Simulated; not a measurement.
The numbers below are computed, except where a source is named.
Correlation energies from several functionals, in hartree. Species: Th4+ [Rn]; Sb4+ [Kr] 4d10 5s1; Cs [Xe] 6s1; Re [Xe] 4f14 5d5 6s2; Re+ [Xe] 4f14 5d5 6s1. Code: a radial shooting solver on a logarithmic mesh with Libxc functionals. Model: non-relativistic Kohn-Sham, exchange-only B88, spin-polarised, spherical densities, point nucleus. Every spin shell is full or empty, so the densities are truly spherical. Functionals are evaluated on that one density, not self-consistently.

PW92: Th4+ -9.2441; Sb4+ -4.6708; Cs -5.2559; Re -7.6632; Re+ -7.6067
PZ: Th4+ -9.2557; Sb4+ -4.6688; Cs -5.2566; Re -7.6630; Re+ -7.6061
PBEsol: Th4+ -6.0962; Sb4+ -2.9279; Cs -3.3387; Re -5.0164; Re+ -4.9807
LYP: Th4+ -4.7581; Sb4+ -2.4519; Cs -2.7790; Re -3.9884; Re+ -3.9407
PW91: Th4+ -5.8527; Sb4+ -2.8041; Cs -3.1888; Re -4.8025; Re+ -4.7727
AM05: Th4+ -8.7287; Sb4+ -4.3568; Cs -4.9023; Re -7.2115; Re+ -7.1634
OP (B88): Th4+ -4.6805; Sb4+ -2.3919; Cs -2.6979; Re -3.8954; Re+ -3.8536
revTPSS: Th4+ -5.4926; Sb4+ -2.6180; Cs -2.9895; Re -4.5088; Re+ -4.4717
r2SCAN: Th4+ -5.4981; Sb4+ -2.5876; Cs -2.9700; Re -4.5520; Re+ -4.5093

Time and hardware: 5 timed runs behind this took 0.24 to 0.33 s of wall time each (median 0.33 s), on one thread (processor not recorded).
